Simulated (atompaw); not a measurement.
## zirconium PAW (atompaw): all-electron and pseudo phase curves

Zr (Z = 40), PAW, made with atompaw 4.2.0.5 (PBE, scalar-relativistic). Core [Ar] 3d10, reference 4s2 4p6 4d2 5s1 5p0 (charge +1). Waves: 4s (bound): rc 1.50 bohr; 5s (bound): rc 1.85 bohr; 4p (bound): rc 2.00 bohr; 5p (bound, empty): rc 2.70 bohr; 4d (bound): rc 2.70 bohr; 4d channel at -0.15 Ry: rc 2.70 bohr. Local part: troulliermartins scheme with l = 3 at 0 Ry, radius 2.65 bohr. Core correction: smooth core density matched at 1.55 bohr. Augmentation charge: besselshape compensation charge, radius 2.60 bohr; PAW radius 2.70 bohr; waves and projectors: custom polynom2 7 10 vanderbiltortho.

The phase is arctan(r·u′/u) with u = r·R(r), unwrapped; energies in Ry, scanned from -6 to 5 Ry. A pole is an energy at which the radial function vanishes at the test radius. The pseudo phase is shifted by a multiple of π to meet the all-electron one at the reference energy, and phase errors are pseudo minus all-electron; the curves can meet again beyond the range given. Levels narrower than the energy grid can be missing from the lists of poles.

```csv
channel,radius (bohr),reference energy (Ry),"poles, all-electron","poles, pseudo",unbroken range about the reference energy with phases within 0.05 rad,phase error 1 Ry above the reference energy (rad)
s,2.72,-0.73,"-4.45, 2.17","-4.45, 2.21",the whole range,+0.002
p,2.72,-0.46,"-2.75, 3.34","-2.75, 2.42",below 0.3,-0.084
d,2.72,-0.73,-0.15,-0.15,below 1.8,+0.000
```

Phases in the s channel:

| E (Ry) | all-electron | pseudo |
| --- | --- | --- |
| -6.00 | 1.390 | 1.390 |
| -5.52 | 1.374 | 1.375 |
| -5.04 | 1.345 | 1.345 |
| -4.56 | 0.541 | 0.542 |
| -4.08 | -1.745 | -1.744 |
| -3.60 | -1.786 | -1.786 |
| -3.12 | -1.820 | -1.820 |
| -2.64 | -1.861 | -1.860 |
| -2.16 | -1.919 | -1.918 |
| -1.68 | -2.014 | -2.014 |
| -1.20 | -2.204 | -2.204 |
| -0.72 | -2.703 | -2.703 |
| -0.24 | -3.725 | -3.723 |
| 0.24 | -4.285 | -4.283 |
| 0.72 | -4.495 | -4.493 |
| 1.20 | -4.600 | -4.597 |
| 1.68 | -4.665 | -4.662 |
| 2.16 | -4.712 | -4.708 |
| 2.64 | -4.750 | -4.747 |
| 3.12 | -4.786 | -4.782 |
| 3.60 | -4.823 | -4.820 |
| 4.08 | -4.867 | -4.867 |
| 4.56 | -4.927 | -4.935 |

The atompaw run behind this took 3.2 s of wall time on one thread (processor not recorded).
